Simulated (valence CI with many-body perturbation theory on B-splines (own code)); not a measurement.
The numbers below are computed, except where a source is named.
## Level structure of Lr31+

Level of theory: relativistic CI+MBPT: four valence electrons over a frozen Dirac-Fock core [Xe] 4f14, a basis of 7 s, 7 p, 8 d, 6 f, 4 g, 1 h functions for each j, with the one-electron correlation potential Σ1 (screened to all orders), the two-electron term Σ2, the three-electron term Σ3, Breit, model QED; selected single and double excitations, second order for the rest, scaled by the run's own slope (own B-spline code, finite nucleus).

The last digits are not significant, and no measured levels were compared; by estimate large intervals hold to a few tenths of a per cent, small ones and those within an open d or f shell to about a per cent. The list stops below the first excitations out of the core.

Levels 1 to 34 of 34, with energies above the lowest level, (5d3/2^4) J=0. "Leading %" is the weight of the configuration and term that name the level; weights of strongly mixed levels are sums over their largest components and can fall short. In the jj column 3d3/2^4 stands for four electrons in 3d with j = 3/2.

```
No.  Configuration  Term  J  E (cm⁻¹)  Leading %      g               Leading jj
  1            5d4    3P  0         0         60                  5d3/2^4 (99 %)
  2            5d4    5D  1    165780         56  1.498     5d3/2^3 5d5/2 (99 %)
  3            5d4    3F  4    195100         28  1.063     5d3/2^3 5d5/2 (99 %)
  4            5d4    5D  2    199930         30  1.195     5d3/2^3 5d5/2 (96 %)
  5            5d4    3F  3    206930         31  1.111     5d3/2^3 5d5/2 (97 %)
  6            5d4    5D  2    351970         56  1.315   5d3/2^2 5d5/2^2 (97 %)
  7            5d4    5D  0    352040         67          5d3/2^2 5d5/2^2 (98 %)
  8            5d4    3H  4    360400         40  1.145   5d3/2^2 5d5/2^2 (99 %)
  9            5d4    5D  3    362540         49  1.191   5d3/2^2 5d5/2^2 (96 %)
 10            5d4    3H  5    373500         66  1.087  5d3/2^2 5d5/2^2 (100 %)
 11            5d4    3D  1    382010         44  1.058   5d3/2^2 5d5/2^2 (98 %)
 12            5d4    1I  6    382280         55  1.073  5d3/2^2 5d5/2^2 (100 %)
 13            5d4    3F  3    389260         45  1.060   5d3/2^2 5d5/2^2 (98 %)
 14            5d4    3G  4    392780         52  1.036   5d3/2^2 5d5/2^2 (99 %)
 15            5d4    3F  2    394770         34  1.075   5d3/2^2 5d5/2^2 (98 %)
 16            5d4    3F  2    422490         52  0.975   5d3/2^2 5d5/2^2 (98 %)
 17            5d4    3F  4    432710         64  1.182   5d3/2^2 5d5/2^2 (98 %)
 18            5d4    1D  2    459620         47  1.102   5d3/2^2 5d5/2^2 (96 %)
 19            5d4    1S  0    495570         50          5d3/2^2 5d5/2^2 (92 %)
 20            5d4    5D  4    547230         41  1.179     5d3/2 5d5/2^3 (98 %)
 21            5d4    3F  3    549050         40  1.220     5d3/2 5d5/2^3 (98 %)
 22            5d4    3D  1    559910         46  1.033     5d3/2 5d5/2^3 (98 %)
 23            5d4    3G  5    565150         66  1.141    5d3/2 5d5/2^3 (100 %)
 24            5d4    3H  6    568000         55  1.088     5d3/2 5d5/2^3 (99 %)
 25            5d4    3F  2    580800         45  1.062     5d3/2 5d5/2^3 (98 %)
 26            5d4    3D  3    585790         36  1.090     5d3/2 5d5/2^3 (99 %)
 27            5d4    1S  0    601060         71            5d3/2 5d5/2^3 (90 %)
 28            5d4    3P  1    615200         87  1.401     5d3/2 5d5/2^3 (99 %)
 29            5d4    3F  3    616730         63  1.061     5d3/2 5d5/2^3 (99 %)
 30            5d4    1G  4    619820         63  1.054     5d3/2 5d5/2^3 (98 %)
 31            5d4    1D  2    625660         56  1.122     5d3/2 5d5/2^3 (94 %)
 32            5d4    3F  4    756740         46  1.172           5d5/2^4 (98 %)
 33            5d4    1D  2    776200         31  1.132           5d5/2^4 (97 %)
 34            5d4    3P  0    829290         56                  5d5/2^4 (95 %)
```

The ionisation energy to 5d3 4F_3/2 of the next ion comes out as 985.71 eV (NIST: 985 ± 4 eV (theoretical)). All 34 levels together are meant to be complete up to 860470 cm⁻¹.

The calculation behind this took 2.5 min of wall time on one thread of Intel Xeon at 2.3 GHz. The host was shared with other jobs, which can slow a run.
